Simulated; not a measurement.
Values are calculated unless marked as measured or tabulated.
Species: Ti0.25+. Configuration: [Ar] 4s(up 0.5, down 0.5) 3d(up 1.75, down 1) (fractional occupations, a model configuration). Level of theory: non-relativistic Kohn-Sham, PBEsol, spin-polarised, spherical densities, point nucleus (a radial shooting solver on a logarithmic mesh with Libxc functionals).

Radial electron density D(r) = 4 pi r^2 rho(r):

```
   r/bohr * D(r) (the largest magnitude, 27.4, reaches the edge; | marks zero)
  0.01022 |           *
  0.01342 |                 *
  0.01762 |                         *
  0.02312 |                                  *
  0.03035 |                                           *
  0.03984 |                                                  *
  0.05229 |                                                   *
  0.06863 |                                               *
  0.09009 |                                        *
   0.1182 |                                      *
   0.1552 |                                             *
   0.2054 |                                                      *
   0.2696 |                                                    *
   0.3538 |                                    *
   0.4644 |                   *
   0.6096 |               *
   0.8001 |                   *
     1.05 |                  *
    1.379 |           *
    1.809 |    *
    2.375 | *
    3.117 |*
    4.092 |*
    5.371 *
     7.05 *
    9.254 *
    12.15 *
```

D(r) has 3 maxima, at r = 0.0487, 0.228, 0.881 bohr, and minima at 0.110, 0.572 bohr, inside which lie 2.14, 10.45 electrons.

The calculation behind this took 0.16 s on one thread (processor not recorded).
